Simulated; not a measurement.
Reactions of `CO[SiH2]C#C[SiH](C)OC`.

Program: an electronic-structure code. Geometries: PBE0-D4/def2-TZVP. ΔE: electronic, gas phase. CCSD(T)/CBS adds triple-zeta CCSD(T) − MP2 to the extrapolated MP2 energy (def2 sets, frozen cores). This one scheme is used for every species, atoms too. Functionals use def2-TZVPP. Open shells (•) are unrestricted, without spin–orbit coupling. Spin–orbit coupling would lower the free atoms: a little for C, O, Si. For Se outer-core shells are correlated without core-valence functions, so the limit isn't a true one: a few kJ/mol of doubt a bond, and 10 to 20 or more in all where bonds break to atoms. Scalar relativity is left out up to krypton. One conformer a species, not always the lowest.

| reaction | CCSD(T)/CBS(def2) (kcal/mol) |
| --- | --- |
| `CO[SiH2]C#C[SiH](C)OC` → `C#C[SiH](C)OC` + `CO[SiH]` | 53.4 |
| `CO[SiH2]C#C[SiH](C)OC` + NH₃ → `CO[SiH2]N` + `C#C[SiH](C)OC` | -5.0 |
| `CO[SiH2]C#C[SiH](C)OC` + `C[SeH]` → `CO[SiH2][Se]C` + `C#C[SiH](C)OC` | ? |
| `CO[SiH2]C#C[SiH](C)OC` → 5 C• + 12 H• + 2 O• + 2 Si• | ? |
| `CO[SiH2]C#C[SiH](C)OC` + PH₃ → `CO[SiH2]P` + `C#C[SiH](C)OC` | 5.6 |
| `CO[SiH2]C#C[SiH](C)OC` + H₂Se → `CO[SiH2][SeH]` + `C#C[SiH](C)OC` | -5.2 |
| `CO[SiH2]C#C[SiH](C)OC` + H₂S → `CO[SiH2]S` + `C#C[SiH](C)OC` | ? |
| `CO[SiH2]C#C[SiH](C)OC` + `F[SiH](F)S` → `CO[SiH2]S[SiH](F)F` + `C#C[SiH](C)OC` | -7.2 |
| `CO[SiH2]C#C[SiH](C)OC` + H₂ → `C#C[SiH](C)OC` + `CO[SiH3]` | 6.5 |

(1) Fill in the missing values. (An estimate is asked.)

Largest T1 diagnostic: 0.015, for `CO[SiH]`.

Answers

(1) The program gave: `CO[SiH2]C#C[SiH](C)OC` + `C[SeH]` → `CO[SiH2][Se]C` + `C#C[SiH](C)OC`: -6.7 kcal/mol; `CO[SiH2]C#C[SiH](C)OC` → 5 C• + 12 H• + 2 O• + 2 Si•: +1993.9 kcal/mol; `CO[SiH2]C#C[SiH](C)OC` + H₂S → `CO[SiH2]S` + `C#C[SiH](C)OC`: -4.3 kcal/mol.

Wall times of runs on species here (2 to 21 atoms): PBE0-D4/def2-TZVPP single point (17 runs), 0.05 to 3.6 s each on 2 to 4 threads, plus one NVIDIA H100 GPU for 4 of the runs; PBE0-D4/def2-TZVP vibrational analysis (12 runs), 0.15 s to 2.2 min each on 2 to 4 threads, plus one NVIDIA H100 GPU for 2 of the runs. They ran on various AMD EPYC, Arm Neoverse and Intel Xeon processors (where recorded). Some hosts and some GPUs were shared, so the times are rough. The program was a development build.
